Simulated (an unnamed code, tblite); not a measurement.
Cost and result up the ladder for AlMe2(NH2) (C₂H₈AlN) (12 atoms). The state is a singlet with charge 0. Geometry: PBE-D4/def2-SVP.

```xyz
12

Al    0.129   -0.060    0.116
C    -0.828    1.604    0.555
H    -0.475    2.076    1.496
H    -1.919    1.421    0.664
H    -0.719    2.355   -0.257
C    -0.229   -1.112   -1.510
H     0.384   -2.034   -1.577
H    -0.031   -0.512   -2.425
H    -1.297   -1.416   -1.564
N     1.385   -0.646    1.251
H     1.658   -0.182    2.120
H     1.942   -1.495    1.130
```

The unnamed code on 4 threads of Arm Neoverse V2 on a shared host; xTB runs through tblite on one thread. Times are rough, summed over both states, and most runs start from the orbitals of an earlier one. PBE0-D4/def2-TZVP serves as the yardstick here, not as an exact answer. The other state is a doublet.

The xTB rows come from tblite. HOMO above LUMO, or a gap near zero within one spin, warns that the state may not be the lowest or that an electron is smeared out.

Raw xTB energies of ions are shifted by several eV.

| level | functions | vertical IE (eV) | difference from PBE0-D4/def2-TZVP (eV) | remarks |
| --- | --- | --- | --- | --- |
| PBE-D4/def2-TZVP | 178 | 8.96 | -0.35 | gap within one spin near zero (+1 doublet) |
| PBE0-D4/def2-TZVP | 178 | 9.31 | 0.00 | – |
| GFN1-xTB | 37 | 13.68 | 4.37 | – |
| r2SCAN-D4/def2-TZVP | 178 | 9.09 | -0.23 | gap within one spin near zero (+1 doublet) |
| GFN2-xTB | 29 | 12.75 | 3.44 | – |

**Question.** Estimate how long each takes.

**Answer.** PBE-D4/def2-TZVP 3.5 s; PBE0-D4/def2-TZVP 4.7 s; r2SCAN-D4/def2-TZVP 7.9 s. On shared hardware such times vary by a factor of up to 3.
